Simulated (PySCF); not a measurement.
HIn, triplet, at a GFN2-xTB geometry (such geometries of metal compounds can be far from the true shape) (the spin is typed, not shown lowest) (core potentials on In), atoms displaced at random by about 0.08 Å a coordinate.

PySCF was given this input:
```python
from pyscf import gto, scf, dft

mol = gto.M(
    atom='''
In    0.101061   -0.029263    0.050733
H     0.005038   -0.075388    1.930538
''',
    basis='def2-svp',
    ecp={'In': 'def2-svp'},
    charge=0,
    spin=2,
    verbose=4,
)

mf = dft.UKS(mol)
mf.xc = 'b3lyp'
mf.kernel()
g = mf.nuc_grad_method()
grad = g.kernel()
```

Give the HOMO energy at the level B3LYP/def2-SVP, gradient (PySCF).

-3.60 eV

Estimate the nuclear repulsion energy that B3LYP/def2-SVP, gradient returns for this input.

5.9022 Eh

What is the computed number of basis functions (B3LYP/def2-SVP, gradient)?

31

What <S^2> does B3LYP/def2-SVP, gradient give?

2.008

Give the Mulliken (on the basis functions themselves) charges in atom order at the level B3LYP/def2-SVP, gradient.

In1 0.00, H2 0.00

Estimate the total energy that B3LYP/def2-SVP, gradient returns for this input.

-190.702464 Ha

These values belong to the state on which the SCF converged, which isn't shown to be the lowest.
